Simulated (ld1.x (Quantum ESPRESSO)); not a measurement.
**Scattering properties, TM potential for Os**

Os, norm-conserving Troullier–Martins (Kleinman–Bylander form), made with ld1.x (Quantum ESPRESSO) 7.5 (revPBE, scalar-relativistic). Core [Xe] 4f14, reference 5d6 6s1.5 6p0.5. Waves: 6s (bound): rc 2.20 bohr; 6p (bound): rc 2.60 bohr; 5d (bound): rc 1.60 bohr; 5f channel at 0.15 Ry: rc 2.25 bohr. Local part: all-electron potential smoothed inside 1.25 bohr (lloc = -1). Core correction: a·sin(br)/r model core inside 0.95 bohr.

The phase is arctan(r·u′/u) with u = r·R(r), unwrapped; energies in Ry, scanned from -3 to 5 Ry. A pole is an energy at which the radial function vanishes at the test radius. The pseudo phase is shifted by a multiple of π to meet the all-electron one at the reference energy, and phase errors are pseudo minus all-electron; the curves can meet again beyond the range given. Levels narrower than the energy grid can be missing from the lists of poles.

```csv
channel,radius (bohr),reference energy (Ry),"poles, all-electron","poles, pseudo",unbroken range about the reference energy with phases within 0.05 rad,phase error 1 Ry above the reference energy (rad)
s,2.86,-0.49,1.06,"0.64, 1.76",below 0.5,-0.046
p,2.86,-0.12,2.51,1.80,below 0.8,-0.051
d,2.86,-0.52,-0.22,"-0.22, 4.89",the whole range,-0.001
f,2.86,0.15,3.10,3.02,below 4.1,-0.004
```

Note: ghost states, extra bound levels that the all-electron valence spectrum of the same l lacks: s at -236.4 eV, p at -101.3 eV. A true bound ghost makes a file unfit for plane-wave use.

Phases in the p channel:

| E (Ry) | all-electron | pseudo |
| --- | --- | --- |
| -3.00 | 1.363 | 1.348 |
| -2.52 | 1.335 | 1.324 |
| -2.04 | 1.300 | 1.292 |
| -1.56 | 1.251 | 1.243 |
| -1.08 | 1.171 | 1.164 |
| -0.60 | 1.013 | 1.009 |
| -0.12 | 0.594 | 0.594 |
| 0.36 | -0.486 | -0.517 |
| 0.84 | -1.150 | -1.200 |
| 1.32 | -1.375 | -1.438 |
| 1.80 | -1.481 | -1.571 |
| 2.28 | -1.546 | -1.703 |
| 2.76 | -1.595 | -2.015 |
| 3.24 | -1.637 | -3.878 |
| 3.72 | -1.679 | -4.463 |
| 4.20 | -1.729 | -4.591 |
| 4.68 | -1.798 | -4.652 |

Timing: the run behind this needed 3.7 s of wall time on one thread (processor not recorded).
